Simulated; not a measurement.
A set of 12 reactions (redistribution), with CCSD(T)/CBS values in kJ/mol:

```json
{"reaction": "`S[SiH2][SeH]` + `[SH][SnH2][SH]` → `[SH][SnH2][SeH]` + `S[SiH2]S`", "ΔE": "-14.2"}
{"reaction": "`C[CH2][In]([OH])[SH]` + `[F][Ti]([F])([SH])[Cl]` → `C[CH2][In]([OH])[Cl]` + `[F][Ti]([F])([SH])[SH]`", "ΔE": "25.2"}
{"reaction": "`CBO[SiH2][SiH3]` + `N[SiH2]C1O[SiH2]1` → `N[SiH2][SiH2][SiH3]` + `CBOC1O[SiH2]1`", "ΔE": "143.5"}
{"reaction": "`OPN[SiH3]` + `[SH][Zr]([Cl])([Cl])[Cl]` → `[SiH3]NPS` + `[OH][Zr]([Cl])([Cl])[Cl]`", "ΔE": "-49.4"}
{"reaction": "`[NH2][Sc]([NH2])[OH]` + `CO[Si](O)(F)F` → `C[O][Sc]([NH2])[OH]` + `N[Si](O)(F)F`", "ΔE": "-39.6"}
{"reaction": "`N[SiH2]O[SiH2]N` + `COBO` → `N[SiH2]O[SiH](N)O` + `BOC`", "ΔE": "10.1"}
{"reaction": "`[NH2][Al]([OH])[OH]` + `N[SiH2]S` → `[NH2][Al]([NH2])[OH]` + `O[SiH2]S`", "ΔE": "4.1"}
{"reaction": "`[CH3][Hf]([F])([F])[F]` + `[CH3][Mg][Cl]` → `[CH3][Hf]([CH3])([F])[F]` + `[F][Mg][Cl]`", "ΔE": "41.1"}
{"reaction": "`[GeH3][SiH]1CS1` + `[Cl][GeH]([Cl])[Cl]` → `Cl[SiH]1CS1` + `[Cl][GeH]([Cl])[GeH3]`", "ΔE": "-39.8"}
{"reaction": "`[F][GeH2][SiH3]` + `[OH][GeH2][SiH](O)F` → `[OH][GeH2][GeH2][F]` + `O[SiH](F)[SiH3]`", "ΔE": "2.1"}
{"reaction": "`C[Si]1([SeH])CO1` + `[F][SbH][SH]` → `[F][SbH][SeH]` + `C[Si]1(S)CO1`", "ΔE": "-14.1"}
{"reaction": "`C[Te][Te]C` + `C#C[SiH2][GeH3]` → `C#C[SiH2][Te]C` + `C[Te][GeH3]`", "ΔE": "-22.0"}
```

Calculated with an electronic-structure code (gas phase, PBE0-D4/def2-TZVP geometries, no zero-point term in ΔE). CCSD(T)/CBS is the MP2 limit (def2-TZVPP, def2-QZVPP) plus CCSD(T) − MP2 in def2-TZVPP, frozen cores. This one scheme is used for every species. Functionals use def2-TZVPP. def2 core potentials past Kr. For Ge, Hf, In, Mg, Sb, Sc, Se, Sn, Te, Ti, Zr outer-core shells are correlated without core-valence functions, which leaves a few kJ/mol of doubt a bond. Scalar relativity is left out up to krypton. One conformer a species, not always the lowest.

Give the mean, mean absolute and largest difference (level minus CCSD(T)/CBS, kJ/mol) for: PBE-D4, r2SCAN-D4, PBE0-D4, ωB97M-V, PBE, r2SCAN, HF/def2-TZVPP, MP2/def2-TZVPP, SCS-MP2/def2-TZVPP, CCSD/def2-TZVPP, MP2/def2-QZVPP, HF/CBS(def2), MP2/CBS(def2), CCSD/CBS(def2). (Estimate.)

The calculation gave: 
```
             level  mean  mean absolute  largest
            PBE-D4  -1.3            5.8    -32.4
         r2SCAN-D4  -0.7            2.5    -13.1
           PBE0-D4  -1.3            4.1    -23.8
           ωB97M-V  -0.2            2.0      6.0
               PBE  -0.9            7.0    -35.9
            r2SCAN  -0.6            2.8    -14.0
     HF/def2-TZVPP   1.0            4.4     14.4
    MP2/def2-TZVPP   0.3            2.8    -12.7
SCS-MP2/def2-TZVPP   0.6            2.7    -10.2
   CCSD/def2-TZVPP   0.3            2.4     -7.3
    MP2/def2-QZVPP   0.0            2.6     10.8
      HF/CBS(def2)   0.9            4.8     14.7
     MP2/CBS(def2)  -0.1            2.5     12.2
    CCSD/CBS(def2)  -0.1            1.2      2.5
```

The largest T1 diagnostic in the set is 0.026, for `[F][Ti]([F])([SH])[SH]` (customary mark 0.02).

CCSD(T)/CBS is a level of theory with its own doubt, and the functionals carry their triple-zeta basis error, so these figures describe this set and don't rank the functionals.

Wall times of runs on species here (3 to 14 atoms): PBE-D4/def2-TZVPP single point (48 runs), 0.5 to 14 s each on 2 to 4 threads, plus one NVIDIA H100 GPU for 3 of the runs; r2SCAN-D4/def2-TZVPP single point (48 runs), 1.4 to 18 s each on 2 to 4 threads, plus one NVIDIA H100 GPU for 3 of the runs; wB97M-V/def2-TZVPP single point (48 runs), 1.9 to 44 s each on 2 to 4 threads, plus one NVIDIA H100 GPU for 3 of the runs; MP2/def2-QZVPP single point (45 runs), 3.5 to 67 s each on 2 to 4 threads, plus one NVIDIA H100 GPU for 4 of the runs; CCSD(T)/def2-QZVPP single point (3 runs), 11 s to 1.7 min each on 2 to 4 threads, plus one NVIDIA H100 GPU for one of the runs; CCSD(T)/def2-TZVPP single point (48 runs), 1.5 s to 18 min each on 2 to 4 threads, plus one NVIDIA H100 GPU for 7 of the runs. They ran on various AMD EPYC, Arm Neoverse and Intel Xeon processors (where recorded). Some hosts and some GPUs were shared, and the program was a development build.
